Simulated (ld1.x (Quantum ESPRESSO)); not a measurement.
## Building the TM semilocal potential for hafnium (LDA (PZ), scalar-relativistic).

ld1.x (Quantum ESPRESSO) 7.5 was run on this input:

```
&input
   title='Hf', zed=72., rel=1, dft='PZ', iswitch=3,
   config='[Xe] 4f14 5d2 6s2 6p0',
   nld=4, rlderiv=4.25, eminld=-3.0, emaxld=5.0, deld=0.02
 /
 &inputp
   pseudotype=1, tm=.true., lloc=3,
   nlcc=.false.,
   file_pseudopw='Hf.pp', file_wfcaegen='ae.wfc', file_wfcncgen='nc.wfc'
 /
4
6S  1  0   2.00   0.00  2.30  2.30  0.0
6P  2  1   0.00   0.00  3.90  3.90  0.0
5D  3  2   2.00   0.00  2.65  2.65  0.0
4F  4  3  14.00   0.00  0.70  0.70  0.0
 &test
   configts(1)='4f14 5d2 6s2 6p0'
 /
```

Command:

```bash
ld1.x < Hf.in > Hf.out
```

Output (shortened: banner, matrices, multipoles, cross overlaps and the repeated all-electron block are left out):

```
Program LD1 v.7.5
     --------------------------- All-electron run ----------------------------

     Hf
     scalar relativistic calculation

     atomic number is 72.00
     dft =PZ   lsd =0 sic =0 latt =0  beta=0.20 tr2=1.0E-14
     Exchange-correlation= PZ
                           (   1   1   0   0   0   0   0)
     mesh =1271 r(mesh) =  99.31870 a.u. xmin = -7.00 dx = 0.01250
     1 Ry =  13.60569312 eV, c = 137.03599908

     n l     nl                  e(Ry)          e(Ha)          e(eV)
     1 0     1S 1( 2.00)     -4794.4780     -2397.2390    -65232.1967
     2 0     2S 1( 2.00)      -820.0308      -410.0154    -11157.0871
     2 1     2P 1( 6.00)      -720.3082      -360.1541     -9800.2927
     3 0     3S 1( 2.00)      -186.8054       -93.4027     -2541.6176
     3 1     3P 1( 6.00)      -157.0189       -78.5095     -2136.3510
     4 0     4S 1( 2.00)       -37.5853       -18.7926      -511.3736
     4 1     4P 1( 6.00)       -27.8086       -13.9043      -378.3558
     3 2     3D 1(10.00)      -121.7044       -60.8522     -1655.8734
     5 0     5S 1( 2.00)        -4.9368        -2.4684       -67.1680
     5 1     5P 1( 6.00)        -2.6246        -1.3123       -35.7094
     4 2     4D 1(10.00)       -15.1749        -7.5875      -206.4657
     4 3     4F 1(14.00)        -1.2519        -0.6259       -17.0323
     5 2     5D 1( 2.00)        -0.2111        -0.1056        -2.8727
     6 0     6S 1( 2.00)        -0.3872        -0.1936        -5.2686
     6 1     6P 1( 0.00)        -0.1080        -0.0540        -1.4690

     final scf error:  4.8E-16 reached in  24 iterations

     Etot =  -30138.409397 Ry,  -15069.204699 Ha, -410053.949474 eV

     Ekin =   33018.532914 Ry,   16509.266457 Ha,  449240.026205 eV
     Encl =  -74371.902231 Ry,  -37185.951116 Ha,-1011881.278731 eV
     Eh   =   11812.103472 Ry,    5906.051736 Ha,  160711.854978 eV
     Exc  =    -597.143553 Ry,    -298.571776 Ha,   -8124.551926 eV

     normalization and overlap integrals

     s(1S/1S) =  1.000000  <r> =   0.0190  <r2> =    0.0005  r(max) =   0.0120
     s(2S/2S) =  1.000000  <r> =   0.0804  <r2> =    0.0076  r(max) =   0.0679
     s(2P/2P) =  1.000000  <r> =   0.0717  <r2> =    0.0063  r(max) =   0.0556
     s(3S/3S) =  1.000000  <r> =   0.2088  <r2> =    0.0499  r(max) =   0.1917
     s(3P/3P) =  1.000000  <r> =   0.2087  <r2> =    0.0505  r(max) =   0.1893
     s(4S/4S) =  1.000000  <r> =   0.4685  <r2> =    0.2479  r(max) =   0.4375
     s(4P/4P) =  1.000000  <r> =   0.4979  <r2> =    0.2822  r(max) =   0.4599
     s(3D/3D) =  1.000000  <r> =   0.1890  <r2> =    0.0419  r(max) =   0.1550
     s(5S/5S) =  1.000000  <r> =   1.1343  <r2> =    1.4489  r(max) =   1.0109
     s(5P/5P) =  1.000000  <r> =   1.3431  <r2> =    2.0542  r(max) =   1.1599
     s(4D/4D) =  1.000000  <r> =   0.5354  <r2> =    0.3327  r(max) =   0.4716
     s(4F/4F) =  1.000000  <r> =   0.6772  <r2> =    0.5954  r(max) =   0.4542
     s(5D/5D) =  1.000000  <r> =   2.4926  <r2> =    7.7805  r(max) =   1.7089
     s(6S/6S) =  1.000000  <r> =   3.4238  <r2> =   13.3774  r(max) =   2.8888
     s(6P/6P) =  1.000000  <r> =   5.0253  <r2> =   29.3667  r(max) =   4.0484

     ------------------------ End of All-electron run ------------------------

     --------------------- Generating NC pseudopotential ---------------------

      Generating local pot.: lloc=3, matching radius rcloc =   0.7000

      Wfc   6S  rcut= 2.278  Using Troullier-Martins method

      Wfc   6P  rcut= 3.948  Using Troullier-Martins method

      Wfc   5D  rcut= 2.647  Using Troullier-Martins method

     ------------------- End of pseudopotential generation -------------------

     Computing logarithmic derivative in   4.22958
     Computing logarithmic derivative in   4.22958
     Computing the partial wave expansion
     R is outside the sphere for l=    0 j= 0.00
     R is outside the sphere for l=    1 j= 0.00
     R is outside the sphere for l=    2 j= 0.00
       no projector for channel:   3

     ---------------------- Testing the pseudopotential ----------------------

     Hf
     scalar relativistic calculation

     atomic number is 72.00   valence charge is 18.00
     dft =PZ   lsd =0 sic =0 latt =0  beta=0.20 tr2=1.0E-14
     mesh =1271 r(mesh) =  99.31870 xmin = -7.00 dx = 0.01250

     n l     nl             e AE (Ry)        e PS (Ry)    De AE-PS (Ry)
     4 3     4F   1(14.00)       -1.25185       -1.25135       -0.00050
     3 2     5D   1( 2.00)       -0.21114       -0.21114        0.00000
     1 0     6S   1( 2.00)       -0.38723       -0.38723       -0.00000
     2 1     6P   1( 0.00)       -0.10797       -0.10797        0.00000

     eps = 8.9E-15  iter = 22

     Etot =  -30138.409397 Ry,  -15069.204699 Ha, -410053.949474 eV
     Etotps =  -325.683175 Ry,    -162.841588 Ha,   -4431.145341 eV

     Ekin =     796.840866 Ry,     398.420433 Ha,   10841.572291 eV
     Encl =   -1407.066444 Ry,    -703.533222 Ha,  -19144.114246 eV
     Ehrt =     318.493594 Ry,     159.246797 Ha,    4333.326108 eV
     Ecxc =     -36.255196 Ry,     -18.127598 Ha,    -493.277075 eV
     Epseu=       2.304005 Ry,       1.152002 Ha,      31.347581 eV

     ---------------------- End of pseudopotential test ----------------------
```

Generation and configuration tests took about 2 s on one core of a shared server CPU.

Transferability test of the new file with ld1.x, input:

```
&input
   title='Hf', zed=72., rel=1, dft='PZ', iswitch=2,
   config='[Xe] 4f14 5d2 6s2 6p0'
 /
 &test
   file_pseudo='Hf.pp', nconf=10,
   configts(1)='4f14 5d2 6s2 6p0',
   configts(2)='4f14 5d2 6s1 6p0',
   configts(3)='4f14 5d2 6s0 6p0',
   configts(4)='4f14 5d1 6s0 6p0',
   configts(5)='4f13 5d3 6s1 6p0',
   configts(6)='4f14 5d1 6s2 6p0',
   configts(7)='4f14 5d3 6s1 6p0',
   configts(8)='4f14 5d2 6s1.5 6p0',
   configts(9)='4f14 5d2 6s2 6p0', lsdts(9)=1,
   configts(10)='4f14 5d2 6s1 6p0', lsdts(10)=1
 /
```

```bash
ld1.x < Hf.test.in > Hf.test.out
```

Pseudopotential blocks of its output, shortened (energy terms left out):

```
     ---------------------- Testing the pseudopotential ----------------------

     n l     nl             e AE (Ry)        e PS (Ry)    De AE-PS (Ry)
     4 3     4F   1(14.00)       -1.25185       -1.25135       -0.00050
     3 2     5D   1( 2.00)       -0.21114       -0.21114        0.00000
     1 0     6S   1( 2.00)       -0.38723       -0.38723       -0.00000
     2 1     6P   1( 0.00)       -0.10797       -0.10797        0.00000

     eps = 4.5E-15  iter = 23

     Etot =  -30138.409397 Ry,  -15069.204699 Ha, -410053.949474 eV
     Etotps =  -325.683178 Ry,    -162.841589 Ha,   -4431.145372 eV

     ---------------------- End of pseudopotential test ----------------------

          ---------------------- Testing the pseudopotential ----------------------

     n l     nl             e AE (Ry)        e PS (Ry)    De AE-PS (Ry)
     4 3     4F   1(14.00)       -1.76880       -1.76244       -0.00636  !
     3 2     5D   1( 2.00)       -0.69706       -0.69534       -0.00172
     1 0     6S   1( 1.00)       -0.82771       -0.82571       -0.00200
     2 1     6P   1( 0.00)       -0.47939       -0.47875       -0.00064

     eps = 2.6E-15  iter = 17

     Etot =  -30137.806834 Ry,  -15068.903417 Ha, -410045.751188 eV
     Etotps =  -325.081221 Ry,    -162.540610 Ha,   -4422.955330 eV
     dEtot_ae =       0.602563 Ry
     dEtot_ps =       0.601957 Ry,   Delta E=       0.000606 Ry

     ---------------------- End of pseudopotential test ----------------------

          ---------------------- Testing the pseudopotential ----------------------

     n l     nl             e AE (Ry)        e PS (Ry)    De AE-PS (Ry)
     4 3     4F   1(14.00)       -2.37128       -2.36153       -0.00975  !
     3 2     5D   1( 2.00)       -1.25073       -1.24497       -0.00576  !
     1 0     6S   1( 0.00)       -1.30828       -1.30043       -0.00785  !
     2 1     6P   1( 0.00)       -0.89133       -0.88750       -0.00383

     eps = 3.8E-15  iter = 23

     Etot =  -30136.740928 Ry,  -15068.370464 Ha, -410031.248793 eV
     Etotps =  -324.019371 Ry,    -162.009685 Ha,   -4408.508127 eV
     dEtot_ae =       1.668469 Ry
     dEtot_ps =       1.663807 Ry,   Delta E=       0.004662 Ry

     ---------------------- End of pseudopotential test ----------------------

          ---------------------- Testing the pseudopotential ----------------------

     n l     nl             e AE (Ry)        e PS (Ry)    De AE-PS (Ry)
     4 3     4F   1(14.00)       -3.27160       -3.29205        0.02045  !
     3 2     5D   1( 1.00)       -2.01572       -2.00125       -0.01447  !
     1 0     6S   1( 0.00)       -1.91984       -1.90439       -0.01545  !
     2 1     6P   1( 0.00)       -1.41460       -1.40252       -0.01208  !

     eps = 4.5E-15  iter = 20

     Etot =  -30135.116480 Ry,  -15067.558240 Ha, -410009.147058 eV
     Etotps =  -322.403834 Ry,    -161.201917 Ha,   -4386.527630 eV
     dEtot_ae =       3.292917 Ry
     dEtot_ps =       3.279344 Ry,   Delta E=       0.013573 Ry

     ---------------------- End of pseudopotential test ----------------------

          ---------------------- Testing the pseudopotential ----------------------

     n l     nl             e AE (Ry)        e PS (Ry)    De AE-PS (Ry)
     4 3     4F   1(13.00)       -2.35900       -2.49148        0.13248  !
     3 2     5D   1( 3.00)       -0.79576       -0.81278        0.01701  !
     1 0     6S   1( 1.00)       -0.86299       -0.85985       -0.00315
     2 1     6P   1( 0.00)       -0.49543       -0.48271       -0.01272  !

     eps = 4.6E-15  iter = 23

     Etot =  -30136.489306 Ry,  -15068.244653 Ha, -410027.825298 eV
     Etotps =  -323.714834 Ry,    -161.857417 Ha,   -4404.364690 eV
     dEtot_ae =       1.920092 Ry
     dEtot_ps =       1.968344 Ry,   Delta E=      -0.048252 Ry

     ---------------------- End of pseudopotential test ----------------------

          ---------------------- Testing the pseudopotential ----------------------

     n l     nl             e AE (Ry)        e PS (Ry)    De AE-PS (Ry)
     4 3     4F   1(14.00)       -1.94236       -1.95509        0.01272  !
     3 2     5D   1( 1.00)       -0.80474       -0.80075       -0.00398
     1 0     6S   1( 2.00)       -0.88869       -0.88674       -0.00195
     2 1     6P   1( 0.00)       -0.51785       -0.51537       -0.00248

     eps = 5.0E-15  iter = 14

     Etot =  -30137.914757 Ry,  -15068.957379 Ha, -410047.219552 eV
     Etotps =  -325.189955 Ry,    -162.594977 Ha,   -4424.434734 eV
     dEtot_ae =       0.494640 Ry
     dEtot_ps =       0.493223 Ry,   Delta E=       0.001417 Ry

     ---------------------- End of pseudopotential test ----------------------

          ---------------------- Testing the pseudopotential ----------------------

     n l     nl             e AE (Ry)        e PS (Ry)    De AE-PS (Ry)
     4 3     4F   1(14.00)       -1.15048       -1.13242       -0.01806  !
     3 2     5D   1( 3.00)       -0.15846       -0.15815       -0.00031
     1 0     6S   1( 1.00)       -0.36117       -0.36106       -0.00011
     2 1     6P   1( 0.00)       -0.10005       -0.10083        0.00078

     eps = 5.8E-15  iter = 26

     Etot =  -30138.219325 Ry,  -15069.109663 Ha, -410051.363411 eV
     Etotps =  -325.492806 Ry,    -162.746403 Ha,   -4428.555232 eV
     dEtot_ae =       0.190072 Ry
     dEtot_ps =       0.190372 Ry,   Delta E=      -0.000300 Ry

     ---------------------- End of pseudopotential test ----------------------

          ---------------------- Testing the pseudopotential ----------------------

     n l     nl             e AE (Ry)        e PS (Ry)    De AE-PS (Ry)
     4 3     4F   1(14.00)       -1.49783       -1.49428       -0.00355
     3 2     5D   1( 2.00)       -0.44386       -0.44324       -0.00062
     1 0     6S   1( 1.50)       -0.60041       -0.59971       -0.00070
     2 1     6P   1( 0.00)       -0.28578       -0.28564       -0.00015

     eps = 2.9E-15  iter = 22

     Etot =  -30138.163246 Ry,  -15069.081623 Ha, -410050.600421 eV
     Etotps =  -325.437097 Ry,    -162.718549 Ha,   -4427.797277 eV
     dEtot_ae =       0.246151 Ry
     dEtot_ps =       0.246081 Ry,   Delta E=       0.000070 Ry

     ---------------------- End of pseudopotential test ----------------------

          ---------------------- Testing the pseudopotential ----------------------

     n l     nl             e AE (Ry)        e PS (Ry)    De AE-PS (Ry)
     4 3     4F   1( 7.00)       -1.24764       -1.23786       -0.00978  !
     3 2     5D   1( 2.00)       -0.23595       -0.24633        0.01038  !
     1 0     6S   1( 1.00)       -0.40699       -0.40994        0.00295
     2 1     6P   1( 0.00)       -0.11727       -0.11780        0.00053
     4 3     4F   2( 7.00)       -1.23658       -1.22142       -0.01516  !
     3 2     5D   2( 0.00)       -0.17093       -0.14454       -0.02639  !
     1 0     6S   2( 1.00)       -0.35673       -0.34637       -0.01036  !
     2 1     6P   2( 0.00)       -0.09352       -0.09087       -0.00265

     eps = 6.9E-15  iter = 23

     Etot =  -30138.441789 Ry,  -15069.220895 Ha, -410054.390187 eV
     Etotps =  -325.733734 Ry,    -162.866867 Ha,   -4431.833225 eV
     dEtot_ae =      -0.032392 Ry
     dEtot_ps =      -0.050556 Ry,   Delta E=       0.018164 Ry

     ---------------------- End of pseudopotential test ----------------------

          ---------------------- Testing the pseudopotential ----------------------

     n l     nl             e AE (Ry)        e PS (Ry)    De AE-PS (Ry)
     4 3     4F   1( 7.00)       -1.76550       -1.74547       -0.02002  !
     3 2     5D   1( 2.00)       -0.73777       -0.74883        0.01106  !
     1 0     6S   1( 1.00)       -0.86934       -0.87125        0.00191
     2 1     6P   1( 0.00)       -0.50773       -0.50832        0.00059
     4 3     4F   2( 7.00)       -1.75107       -1.72543       -0.02564  !
     3 2     5D   2( 0.00)       -0.62007       -0.55914       -0.06093  !
     1 0     6S   2( 0.00)       -0.73760       -0.69522       -0.04238  !
     2 1     6P   2( 0.00)       -0.40855       -0.38701       -0.02154  !

     eps = 3.0E-15  iter = 18

     Etot =  -30137.890292 Ry,  -15068.945146 Ha, -410046.886690 eV
     Etotps =  -325.200463 Ry,    -162.600231 Ha,   -4424.577702 eV
     dEtot_ae =       0.519105 Ry
     dEtot_ps =       0.482715 Ry,   Delta E=       0.036390 Ry

     ---------------------- End of pseudopotential test ----------------------
```
